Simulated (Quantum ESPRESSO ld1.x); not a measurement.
Species: Rn2+. Configuration: [Hg] 6p4. Method: scalar-relativistic Kohn-Sham, LDA (Slater exchange, Perdew-Zunger correlation), spin-polarised, spherical densities, point nucleus; open shells are filled with parallel spins first; computed with ld1.x of Quantum ESPRESSO 7.5.

Unscreened Slater integrals over Kohn-Sham orbitals (cm^-1). They are taken over the spin-up orbitals.

F0(6p,6p): 88343
F2(6p,6p): 48426
F0(6p,6s): 96715
G1(6p,6s): 60413
F0(6p,5d): 107970
F2(6p,5d): 35299
G1(6p,5d): 12037
G3(6p,5d): 10853
F0(6p,5p): 110700
F2(6p,5p): 28596
G0(6p,5p): 4910.8
G2(6p,5p): 6704.2
F0(6s,6s): 109370
F0(6s,5d): 128960
G2(6s,5d): 24771
F0(6s,5p): 133530
G1(6s,5p): 11036
F0(5d,5d): 183870
F2(5d,5d): 96987
F4(5d,5d): 65422
F0(5d,5p): 201460
F2(5d,5p): 103740
G1(5d,5p): 128020
G3(5d,5p): 80200
F0(5p,5p): 226500
F2(5p,5p): 122210

Derived for the open shells (J is the average intra-shell exchange parameter used in DFT+U). 6p: J = F2/5 = 9685 cm^-1.

Run time: the run behind this needed 0.91 s of wall time on one thread (processor not recorded).
